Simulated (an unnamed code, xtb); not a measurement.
PBE against CCSD(T) for [AsH4]+, multiplicity 1. Each level is taken at its own relaxed geometries (xtb for GFN2-xTB; the unnamed code for the rest; where no basis is named, def2-TZVP; correlated levels with the program's default frozen cores; DFT functionals carry a dispersion term only where D3 is named; B3LYP without a tag has the VWN-RPA local term).

The structure compared is the lowest at CCSD(T) among those that both levels reach and that pass the checks made (modes over 15 cm⁻¹, clear bonding, no singlet with degenerate open orbitals and, where defined, T1 under 0.022 for singlets or 0.03 for open shells and <S²> within 0.1 of the pure value). Its geometry at CCSD(T):

```xyz
5

As     0.0000     0.0000     0.0000
H     -0.4293    -0.7436     1.2143
H     -0.4293    -0.7436    -1.2143
H      1.4810     0.1365     0.0000
H     -0.6223     1.3508     0.0000
```
Charge +1, spin multiplicity 1.

```tsv
quantity	GFN2-xTB	B3LYP/6-31G*	HF/6-31G*	HF/STO-3G	HF	PBE	CAM-B3LYP	CCSD(T)	PBE − CCSD(T)
mean As–H bond (Å)	1.472	1.498	1.481	1.465	1.480	1.501	1.486	1.487	+0.014
highest mode (cm⁻¹)	2129	2391	2555	2727	2512	2321	2413	2425	-104
harmonic zero-point energy (kcal/mol)	17.91	20.25	21.92	23.19	21.65	19.58	20.48	20.51	-0.93
```

The ab initio and DFT runs are restricted. Only some starts were tried; other isomers or loose complexes may lie lower. Modes are matched by rank, not by symmetry. 

CCSD(T) is a level with limits of its own, so these are differences from it and not errors. Atoms up to krypton are treated without relativity. Differences are taken before rounding.
Bonds are judged by distance (1.2 times the sum of covalent radii, 1.32 for bridging hydrogen, 1.5 where pieces are held stiffly; atoms across a flat four-ring of two O, N, S or halogen bridges, and doubly bridged s-block atoms, are not joined).
